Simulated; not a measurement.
Task: Coherent X-ray form factor from a spherical all-electron density. Calculated with a radial shooting solver on a logarithmic mesh with Libxc functionals: Dirac Kohn-Sham, PBEsol, spin-unpolarised, spherical densities, finite nucleus; Fermi nuclear charge, rms radius of each element as measured or else 0.836 A^(1/3) + 0.57 fm.

sin(theta)/lambda (1/angstrom),f0 (electrons)
0.05,81.559
0.1,80.276
0.15,78.259
0.2,75.665
0.25,72.676
0.3,69.467
0.4,62.955
0.5,56.899
0.6,51.565
0.8,42.948
1,36.419
1.25,30.159
1.5,25.221
2,18.344

The species is in the configuration that NIST lists as its ground one. Which atom or ion scatters so?

Result: The plutonium ion Pu12+, [Hg] 6p2. Extrapolating in s^2 from the first two rows gives f0(0) = 82.0, near the electron count 82; among species with that count, the fall with angle is slower the higher Z, and the table is that of Z = 94.

The run behind this took 0.28 s of wall time on one thread (processor not recorded).
